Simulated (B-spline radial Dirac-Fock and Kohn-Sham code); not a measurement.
**Fm 5d5/2: cross section and angular parameters**

System: the free fermium atom in the configuration 1s2 2s2 2p6 3s2 3p6 3d10 4s2 4p6 4d10 4f14 5s2 5p6 5d10 5f12 6s2 6p6 7s2; threshold 138.6 eV (orbital energy of the model). Model: Dirac-Hartree-Slater photoionisation with a Latter tail; cross sections with all multipoles, angular parameters from the dipole term and its interference with E2. Program: a radial atomic solver.

Input file task.json (cfg lists n, l and occupation; rrms is the nuclear radius in fm):

```json
{"items": [{
  "Z": 100,
  "q": 0,
  "cfg": [[1, 0, 2], [2, 0, 2], [2, 1, 6], [3, 0, 2], [3, 1, 6], [3, 2, 10], [4, 0, 2], [4, 1, 6], [4, 2, 10], [4, 3, 14], [5, 0, 2], [5, 1, 6], [5, 2, 10], [5, 3, 12], [6, 0, 2], [6, 1, 6], [7, 0, 2]],
  "A": 257,
  "rrms": 5.8852,
  "do": "xps",
  "hv": [55.1, 63.2, 69.6, 113.0, 150, 286.0, 289.0, 367.0, 498.0, 600, 631.0, 717.0, 1010.0, 1150.0, 1170.0, 1253.6, 1970.0, 2500.0, 2984.4, 4000, 4870.0, 5410.0, 5690.0, 6290.0, 7420.0, 8150.0, 9251.7, 12000, 15000]
}]}
```

Run with: `python xray2_run.py task.json out`

For linearly polarised light dσ/dΩ = σ/(4π) [1 + β P₂(cos θ) + (δ + γ cos²θ) sin θ cos φ], with θ from the polarisation vector and φ the angle between the beam and the projection of the electron momentum on the plane normal to the polarisation.

| hν (eV) | σ (kb) | β | γ | δ |
| --- | --- | --- | --- | --- |
| 150 | 1760 | -0.387 | 0.004 | 0.001 |
| 286 | 182 | 0.138 | 0.608 | -0.097 |
| 289 | 178 | 0.064 | 0.625 | -0.104 |
| 367 | 155 | -0.676 | 0.095 | -0.032 |
| 498 | 162 | -0.132 | -0.045 | 0.079 |
| 600 | 157 | 0.243 | 0.108 | 0.078 |
| 631 | 154 | 0.332 | 0.147 | 0.074 |
| 717 | 144 | 0.535 | 0.225 | 0.061 |
| 1010 | 106 | 0.936 | 0.263 | 0.024 |
| 1150 | 91.2 | 1.045 | 0.225 | 0.014 |
| 1170 | ? | ? | ? | ? |
| 1253.6 | 81.6 | 1.107 | 0.191 | 0.009 |
| 1970 | 40.7 | 1.328 | 0.000 | 0.001 |
| 2500 | 26.4 | 1.389 | -0.045 | 0.006 |
| 2984.4 | 18.6 | 1.415 | -0.034 | 0.012 |
| 4000 | 9.94 | 1.426 | 0.076 | 0.026 |
| 4870 | 6.32 | 1.416 | 0.212 | 0.038 |
| 5410 | 4.91 | 1.406 | 0.304 | 0.046 |
| 5690 | 4.34 | 1.400 | 0.352 | 0.050 |
| 6290 | 3.37 | 1.385 | 0.457 | 0.058 |
| 7420 | 2.20 | 1.355 | 0.653 | 0.074 |
| 8150 | 1.71 | 1.335 | 0.775 | 0.085 |
| 9251.7 | 1.20 | 1.304 | 0.948 | 0.101 |
| 12000 | 0.571 | 1.230 | 1.332 | 0.141 |
| 15000 | 0.291 | 1.157 | 1.680 | 0.186 |

Problem. Give the values at 1170 eV.

Solution. σ = 89.3 kb, β = 1.058, γ = 0.219, δ = 0.013.

Values without a named source are computed, but for edge energies of neutral atoms, which are taken from tables.
